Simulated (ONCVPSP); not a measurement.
**Building the ONCV potential for technetium (Tc) (PBE, scalar-relativistic).**

Tc, optimised norm-conserving Vanderbilt (ONCV), made with ONCVPSP 4.0.1 (PBE, scalar-relativistic). Core [Kr], reference 4d5 5s1 5p1. Waves: 5s: rc 2.60 bohr, ncon 3, nbas 7, qcut 3.2 1/bohr, 2 projectors, debl 0.7 Ha; 5p: rc 3.45 bohr, ncon 4, nbas 8, qcut 1.9 1/bohr, 2 projectors, debl 1.6 Ha; 4d: rc 2.30 bohr, ncon 4, nbas 9, qcut 7.4 1/bohr, 1 projector. Local part: polynomial inside 2.20 bohr (lpopt 5, dvloc0 0 Ha). Core correction: Teter function fitted to the true core (icmod 2), fcfact 0.55.

All-electron outer shells of the reference configuration (PBE, scalar-relativistic, ld1.x):

```
shell  level (eV)  outermost node (bohr)  outermost maximum (bohr)
   4s      -74.85                   0.50                      0.95
   4p      -46.82                   0.51                      1.03
   4d       -8.04                   0.50                      1.27
   5s       -5.96                   1.28                      2.69
   5p       -2.10                   1.45                      3.58
```

**Question.** Is a potential produced?

**Answer.** No. ONCVPSP 4.0.1 stopped with "ERROR pspot: first pseudo wave function has node, program will stop": the optimised pseudo-wave of the first projector has a node, so the radial equation cannot be inverted for a potential. It happened in the s channel.

Timing: the ONCVPSP run behind this lasted 0.39 s of wall time on one thread (processor not recorded).
